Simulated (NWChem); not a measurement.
```
            SMILES  formula       geometry optimised at
-  ---------------  -------  --------------------------
A           [K][F]       KF  B3LYP/6-31G* (spherical d)
B        F[As](F)F     AsF3               PBE0/def2-SVP
C  [F][Ga]([F])[F]     GaF3               PBE0/def2-SVP
D  [F][Sb]([F])[F]     SbF3               PBE0/def2-SVP
```

**Question.** Rank by static isotropic polarisability, lowest first, as NWChem gives it at PBE/def2-SVPD; def2 core potentials past Kr.

**Answer.** A (20.6 bohr³), C (26.3 bohr³), B (31.2 bohr³), D (39.0 bohr³)
